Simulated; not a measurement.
`C=C(C)C=S` and `C=C(C)BC` differ in one atom or group.

PBE0-D4/def2-TZVP geometries, multiplicity 1. Each molecule was computed in one conformer, which needn't be the lowest.

```
                                        property  `C=C(C)C=S`
            HOMO–LUMO gap (PBE0/def2-TZVPP) / eV         3.85
           HOMO–LUMO gap (B3LYP/def2-TZVPP) / eV         3.43
size of the dipole moment (B3LYP/def2-TZVPP) / D         2.72
               HOMO energy (PBE/def2-TZVPP) / eV        -5.20
             HOMO energy (B3LYP/def2-TZVPP) / eV        -6.20
              LUMO energy (PBE0/def2-TZVPP) / eV        -2.60
```

(1) What does the change do to each property? (Estimate.)

Answers

(1) The program gave:
```json
{"property": "HOMO–LUMO gap (PBE0/def2-TZVPP) / eV", "`C=C(C)BC`": "6.24", "shift": "2.39"}
{"property": "HOMO–LUMO gap (B3LYP/def2-TZVPP) / eV", "`C=C(C)BC`": "5.82", "shift": "2.39"}
{"property": "size of the dipole moment (B3LYP/def2-TZVPP) / D", "`C=C(C)BC`": "0.68", "shift": "-2.04"}
{"property": "HOMO energy (PBE/def2-TZVPP) / eV", "`C=C(C)BC`": "-6.67", "shift": "-1.47"}
{"property": "HOMO energy (B3LYP/def2-TZVPP) / eV", "`C=C(C)BC`": "-7.50", "shift": "-1.30"}
{"property": "LUMO energy (PBE0/def2-TZVPP) / eV", "`C=C(C)BC`": "-1.48", "shift": "1.12"}
```

With PBE0 the HOMO falls by 1.27 eV and the LUMO rises by 1.12 eV, so the gap widens by about 2.39 eV. PBE moves the HOMO by -1.47 eV and ωB97M-V by -1.23 eV. Dipoles are sizes alone; their direction can turn.

B3LYP here is the variant with VWN-RPA as its local correlation; programs differ in this.

Positive LUMOs are unbound, so they and the gaps depend on the basis.

Wall times of runs on species here (11 to 14 atoms): PBE0-D4/def2-TZVPP single point (2 runs), 2.5 to 2.9 s each; B97M-V/def2-TZVPP single point, 9.5 s; wB97M-V/def2-TZVPP single point (2 runs), 11 s each; PBE0-D4/def2-TZVP relaxation (2 runs), 39 to 55 s each; PBE0-D4/def2-TZVP vibrational analysis, 2.4 min. They ran on 4 threads of Arm Neoverse V1 or Arm Neoverse V2 (where recorded). Some hosts were shared, so the times are rough. The program was a development build.
